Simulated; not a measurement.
Consider the redistribution: `[NH2][Ga]([NH2])[SH]` + `[F][Al]1[CH2][SiH2]1` → `[NH2][Ga]([NH2])[F]` + `[SH][Al]1[CH2][SiH2]1`.

Calculated with an electronic-structure code (gas phase, PBE0-D4/def2-TZVP geometries, no zero-point term in ΔE). CCSD(T)/CBS is the MP2 limit (def2-TZVPP, def2-QZVPP) plus CCSD(T) − MP2 in def2-TZVPP, frozen cores. Functionals use def2-TZVPP. For Ga outer-core shells are correlated without core-valence functions, which leaves a few kJ/mol of doubt a bond. Scalar relativity is left out up to krypton. One conformer a species, not always the lowest.

```tsv
level	ΔE (kJ/mol)	difference from CCSD(T)/CBS
r2SCAN-D4	53.2	-7.6
PBE0-D4	53.2	-7.6
ωB97X-V	53.8	-7.0
B2PLYP	55.8	-5.0
revPBE	49.1	-11.7
BLYP	54.1	-6.7
CCSD(T)/def2-TZVPP	55.5	-5.3
SCS-MP2/def2-QZVPP	58.5	-2.3
HF/CBS(def2)	53.6	-7.2
CCSD/CBS(def2)	61.6	0.8
CCSD(T)/CBS	60.8	0
```

What do rigid-rotor, harmonic-oscillator terms from PBE0-D4/def2-TZVP frequencies (298.15 K, 1 bar) make of the CCSD(T)/CBS value? (Best estimate.)

Computed: ΔZPE = +0.4 kJ/mol, ΔH = +60.8 kJ/mol, ΔS = -7 J/(mol·K), ΔG = +63.0 kJ/mol.

Largest T1 diagnostic among the species: 0.014.

At CCSD(T), def2-SVP lies −15.2 kJ/mol from the extrapolated value and def2-TZVPP −5.3 kJ/mol. Leaving LDA and LC-ωPBE aside and taking each functional with its dispersion term where it has one, the values, not all of them listed here, spread over 6.6 kJ/mol, from PBE-D4 to BHLYP-D4.

CCSD(T)/CBS has its own doubt, a few kJ/mol and more with outer-core shells, so smaller differences from it don't rank the levels.

Wall times of runs on species here (8 to 9 atoms): PBE-D4/def2-TZVPP single point (4 runs), 1.5 to 3.1 s each; BHLYP-D4/def2-TZVPP single point (4 runs), 1.7 to 3.9 s each; MP2/def2-QZVPP single point (4 runs), 11 to 21 s each; PBE0-D4/def2-TZVP vibrational analysis (4 runs), 54 s to 2.2 min each. They ran on 2 to 4 threads of various AMD EPYC, Arm Neoverse and Intel Xeon processors. The hosts were shared, so the times are rough. The program was a development build.
